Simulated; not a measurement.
`C=C(C)C(C)(C)C`, charge 0, multiplicity 1.

**Question.** Give a relaxed structure at PBE0-D4/def2-TZVP (the Gaussian-basis code of the program). (Best estimate.)

**Answer.** The program gave:
Cartesian coordinates in Å:
```
C -1.839 0.834 -0.681
C -1.012 -0.062 -0.149
C -1.551 -1.379 0.327
C 0.483 0.179 0.007
C 1.259 -0.874 -0.793
C 0.899 1.558 -0.492
C 0.871 0.066 1.486
H -2.898 0.621 -0.775
H -1.508 1.800 -1.038
H -1.074 -2.220 -0.183
H -1.381 -1.521 1.398
H -2.624 -1.443 0.147
H 1.072 -1.885 -0.427
H 0.988 -0.838 -1.851
H 2.333 -0.689 -0.711
H 1.976 1.688 -0.359
H 0.396 2.354 0.062
H 0.677 1.685 -1.554
H 0.314 0.785 2.092
H 0.683 -0.933 1.883
H 1.938 0.273 1.609
```
Point group Cs.
This is one stationary point; other conformers may exist.

Wall time of a run on this molecule (21 atoms): PBE0-D4/def2-TZVP relaxation, 25 s. It ran on one NVIDIA H100 GPU, with 2 threads of AMD EPYC 7R13. The host and GPU were shared, and the program was a development build.
